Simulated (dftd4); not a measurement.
Here is a job for dftd4.
```
$ dftd4 mol.xyz --func tpssh --charge 0 --json dftd4.json --noedisp --property

# file mol.xyz
8

C      1.48255365     0.65932309    -0.01655837
C     -0.03154429     0.78395239     0.00248490
S     -0.84471660    -0.82371473     0.00823708
H     -0.37104627     1.31200621     0.89543533
H     -0.39297317     1.31674827    -0.87896880
H      1.93395512     1.64948226    -0.01949031
H      1.83064329     0.11841436     0.86042594
H      1.80883038     0.12313177    -0.90475459
```

Problem. What does this run give for the dispersion energy, partial charges in atom order?

Solution. 
- dispersion energy = -3.45 kcal/mol
- partial charges in atom order = C1 -0.22, C2 -0.12, S3 -0.21, H4 0.11, H5 0.11, H6 0.10, H7 0.11, H8 0.11
